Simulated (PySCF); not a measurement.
# SMILES C[n+]1ccc(/C=C/F)cc1, [C8H9FN]+, charge +1

Geometry:
```
atom   x (Å)   y (Å)   z (Å)
  C1   3.120   0.127  -0.079
  N2   1.672  -0.055   0.054
  C3   0.961   0.677   0.940
  C4  -0.399   0.529   1.066
  C5  -1.098  -0.401   0.265
  C6  -2.522  -0.631   0.325
  C7  -3.366   0.007   1.154
  F8  -4.640  -0.258   1.153
  C9  -0.318  -1.143  -0.649
 C10   1.040  -0.954  -0.732
 H11   3.623  -0.844   0.018
 H12   3.350   0.567  -1.059
 H13   3.475   0.796   0.711
 H14   1.525   1.387   1.547
 H15  -0.908   1.152   1.803
 H16  -2.949  -1.377  -0.349
 H17  -3.093   0.775   1.886
 H18  -0.785  -1.882  -1.303
 H19   1.666  -1.515  -1.429
```

Total charge +1.

Theory: PySCF 2.14.0, quadratic response CAM-B3LYP/aug-cc-pVDZ first hyperpolarisability, Taylor convention, gas phase. Geometry: PBE0-D3(BJ)/def2-SVP.

(1) Give β for the processes computed.

(2) Which lowest excitations and polarisabilities go with it?

Answers

(1) In au, Taylor convention; the vector part is βᵢ = ⅓ Σⱼ (βᵢⱼⱼ + βⱼᵢⱼ + βⱼⱼᵢ):
| process | λ (nm) | β vector norm | β HRS | depolarisation ratio |
| --- | --- | --- | --- | --- |
| static β(0;0,0) | ∞ | 1119.0 | 478.0 | 4.53 |
| second harmonic β(−2ω;ω,ω) | 1907 | 1253.4 | 535.2 | 4.55 |
| Pockels β(−ω;ω,0) | 1907 | 1161.0 | – | – |
| second harmonic β(−2ω;ω,ω) | 1064 | 1669.9 | 711.8 | 4.62 |
| Pockels β(−ω;ω,0) | 1064 | 1263.9 | – | – |

(2) S1 4.49 eV (f = 0.505); S2 5.06 eV (f = 0.017); S3 5.80 eV (f = 0.157); isotropic α 106.3 au static, 107.0 au at 1907 nm, 108.5 au at 1064 nm, 109.1 au at 953.5 nm, 116.8 au at 532 nm.

Time and hardware: the PySCF run behind this (19 atoms in its input) took 1.8 min on one thread of Arm Neoverse V2, with a peak memory of 1.4 GiB. The host was shared with other jobs.
